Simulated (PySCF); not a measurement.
Radial density of Md (mendelevium, neutral)

revPBE, [Rn] 5f12 7s2 7p1, one real determinant (an excited configuration). Computed with PySCF 2.14 in cc-pVDZ-X2C (9s8p6d4f1g, 100 functions), with the spin-free X2C one-electron Hamiltonian (Gaussian nucleus).

```tsv
r (bohr)	4πr²ρ (e/bohr)	4πr²(ρα − ρβ)
0.0111	138.3	0.0014
0.0187	140.0	0.0033
0.0314	200.1	0.0035
0.0529	172.2	0.0066
0.0889	189.1	0.0986
0.150	147.1	0.4808
0.252	150.3	0.4899
0.423	62.00	0.1872
0.712	47.04	2.2141
1.20	18.65	1.4263
2.01	4.130	0.1641
3.39	1.036	0.2119
5.70	0.2934	0.1724
9.58	0.01702	0.0169
```

Densities and radii are taken from the X2C orbitals without a picture-change correction, which distorts them close to the nucleus.

⟨L²⟩ = 26.12 against 42 for a pure I term, so this real determinant mixes terms. Spin-orbit coupling, absent here, splits the open shell strongly.
